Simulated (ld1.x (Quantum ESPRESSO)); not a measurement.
An odd input for ld1.x (Quantum ESPRESSO) 7.5 (Cm (Z = 96))

Command:

```bash
ld1.x < Cm.in > Cm.out
```

Input:

```
&input
   title='Cm', zed=96., rel=1, dft='PZ', iswitch=3,
   config='[Rn] 5f7 6d1.5 7s1.5 7p0',
   nld=4, rlderiv=3.30, eminld=-6.0, emaxld=5.0, deld=0.02
 /
 &inputp
   pseudotype=3, lpaw=.true., tm=.true., lloc=-1, rcloc=2.90,
   nlcc=.true., new_core_ps=.true.,
   which_augfun='PSQ', rmatch_augfun_nc=.true.,
   file_pseudopw='Cm.UPF', file_wfcaegen='ae.wfc', file_wfcncgen='nc.wfc', file_beta='beta', file_chi='chi', file_wfcusgen='us.wfc'
 /
8
6S  1  0   2.00   0.00  2.15  2.30  0.0
7S  2  1   1.50   0.00  2.15  2.30  0.0
6P  2  1   6.00   0.00  2.55  3.05  0.0
7P  3  1   0.00   0.00  2.55  3.05  0.0
6D  3  2   1.50   0.00  2.05  2.60  0.0
6D  3  2   0.00   0.15  2.05  2.60  0.0
5F  4  3   7.00   0.00  0.90  1.10  0.0
5F  4  3   0.00   0.10  0.90  1.10  0.0
 &test
   configts(1)='5f7 6s2 6p6 6d1.5 7s1.5 7p0'
 /
```

Output:

```
Program LD1 v.7.5

 %%%%%%%%%%%%%%%%%%%%%%%%%%%%%%%%%%%%%%%%%%%%%%%%%%%%%%%%%%%%%%%%%%%%%%%%%%%%%%
     Error in routine read_psconfig (2):
     ps-label wrong?
 %%%%%%%%%%%%%%%%%%%%%%%%%%%%%%%%%%%%%%%%%%%%%%%%%%%%%%%%%%%%%%%%%%%%%%%%%%%%%%

     stopping ...
```

**Question.** This input was made by a single change from one that runs to its end. What was changed?

**Answer.** The change: angular momentum of 7S typed wrongly. The program refuses the input: "read_psconfig: ps-label wrong?".
